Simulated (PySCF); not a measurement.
Work out the structure from these simulated measurements.

Formula: C5H4FN.

- Dipole: 3.27 D [PBE0/pcSseg-1]
- Rotational structure: rotational constants A, B, C: 5.907, 2.705, 1.855 GHz [PBE0-D3(BJ)/def2-SVP]
- 1H NMR: chemical shifts (computed TMS as zero) by class: 8.42 (1 H), 7.80 (1 H), 7.08 (1 H), 6.84 (1 H) ppm [GIAO PBE0/pcSseg-1]
- 13C NMR: chemical shifts (computed TMS as zero) by class: 170.5 (1 C), 154.6 (1 C), 145.8 (1 C), 125.3 (1 C), 114.0 (1 C) ppm [GIAO PBE0/pcSseg-1]
- Couplings: largest of the computed one-bond spin–spin couplings (means over like bonds): 19F–13C -304.8, 13C–1H +189.2, 13C–1H +175.5, 13C–1H +173.2, 13C–1H +169.7, 13C–13C +79.7, 13C–13C +62.4, 13C–13C +60.5 Hz [B3LYP/pcJ-1, spin–dipole term left out for some pairs]
- NMR, other nuclei: isotropic shieldings of nuclei other than C and H, by class: -50 (1 N), 240 (1 F) ppm [GIAO PBE0/pcSseg-1]

Gas-phase values; electronic properties from PySCF, density fitting. Levels stand in brackets. Isolated species at its PBE0-D3(BJ)/def2-SVP geometry, gas phase. Each NMR value is the plain mean over a class of atoms that symmetry, rotation or inversion makes alike.

Q: Propose a structure and show how it fits.

A: Numbering: `[F:1][c:2]1[cH:3][cH:4][cH:5][cH:6][n:7]1`. Its formula, C5H4FN, gives 4 degrees of unsaturation: 1 ring and 3 π bonds in the structure found (Kekulé form). 5 carbons fall into 5 classes; from least to most shielded: aromatic C–F carbon [C2] (170.5 ppm), aromatic CH next to a ring nitrogen [C6] (154.6 ppm), aromatic CH carbon [C4] (145.8 ppm), aromatic CH carbon [C5] (125.3 ppm), aromatic CH carbon [C3] (114.0 ppm). Hydrogen classes from least to most shielded: 1 H on an aromatic CH next to a ring nitrogen, C6 (8.42 ppm), 1 H on an aromatic CH carbon, C4 (7.80 ppm), 1 H on an aromatic CH carbon, C5 (7.08 ppm), 1 H on an aromatic CH carbon, C3 (6.84 ppm). The other shieldings belong to: -50 ppm, pyridine-type nitrogen [N7]; 240 ppm, aryl fluorine [F1]. The couplings run between: -304.8 Hz, aryl fluorine [F1] and aromatic C–F carbon [C2]; +189.2 Hz, aromatic CH next to a ring nitrogen [C6] and its hydrogen; +175.5 Hz, aromatic CH carbon [C3] and its hydrogen; +173.2 Hz, aromatic CH carbon [C5] and its hydrogen; +169.7 Hz, aromatic CH carbon [C4] and its hydrogen; +79.7 Hz, aromatic C–F carbon [C2] and aromatic CH carbon [C3]; +62.4 Hz, aromatic CH carbon [C3] and aromatic CH carbon [C4]; +60.5 Hz, aromatic CH carbon [C4] and aromatic CH carbon [C5]. The optimised geometry has point group Cs and is an asymmetric top. Structure: 2-fluoropyridine, `Fc1ccccn1`. Computed isomers that give other values at the same levels: `Fc1cccnc1` (13C chemical shifts (computed TMS as zero) by class: 166.3 (1 C), 150.7 (1 C), 144.2 (1 C), 129.1 (1 C), 127.1 (1 C) ppm). The assignments are read from this structure; whether some other isomer fits the data as well wasn't checked.

Wall time of the runs with 11 atoms in the input: PBE0/pcSseg-1 NMR shielding (2 runs), 14 to 27 s each; B3LYP/pcJ-1 indirect spin-spin coupling, 26 s; PBE0-D3(BJ)/def2-SVP geometry optimisation, 82 s. They ran on one thread of Intel Xeon at 2.3 GHz (where recorded). This isn't a like-for-like benchmark. Some hosts were shared with other jobs, which can slow a run.
